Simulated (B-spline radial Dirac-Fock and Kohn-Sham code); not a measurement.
**X-ray form factors of uranium in several charge states**

Method: Dirac-Fock densities. Computed with a radial finite-basis atomic code.

Configurations: U [Rn] 5f3 6d1 7s2; U⁺ [Rn] 5f3 7s2; U²⁺ [Rn] 5f4; U³⁺ [Rn] 5f3; U⁴⁺ [Rn] 5f2. The first column is f₀ of U, the others are differences from it.

```tsv
s (Å⁻¹)	U	Δ U⁺	Δ U²⁺	Δ U³⁺	Δ U⁴⁺
0	92.000	-1.000	-2.000	-3.000	-4.000
0.05	90.165	-0.665	-1.213	-2.107	-3.026
0.1	86.094	-0.217	-0.022	-0.660	-1.373
0.15	81.558	-0.035	+0.440	+0.079	-0.387
0.2	77.056	+0.034	+0.371	+0.215	-0.040
0.25	72.700	+0.065	+0.183	+0.138	+0.024
0.3	68.600	+0.061	+0.048	+0.046	+0.006
0.35	64.832	+0.036	-0.016	-0.009	-0.018
0.4	61.402	+0.007	-0.037	-0.029	-0.025
0.45	58.276	-0.012	-0.038	-0.029	-0.016
0.5	55.404	-0.022	-0.035	-0.021	0.000
0.6	50.265	-0.018	-0.029	-0.004	+0.031
0.7	45.784	-0.005	-0.024	+0.002	+0.037
0.8	41.870	+0.004	-0.014	+0.002	+0.024
0.9	38.455	+0.007	-0.003	0.000	+0.005
1	35.457	+0.005	+0.007	0.000	-0.009
1.1	32.792	+0.003	+0.012	0.000	-0.016
1.2	30.388	0.000	+0.014	+0.001	-0.017
1.4	26.189	-0.002	+0.008	+0.001	-0.009
1.6	22.693	-0.001	+0.001	+0.001	0.000
```
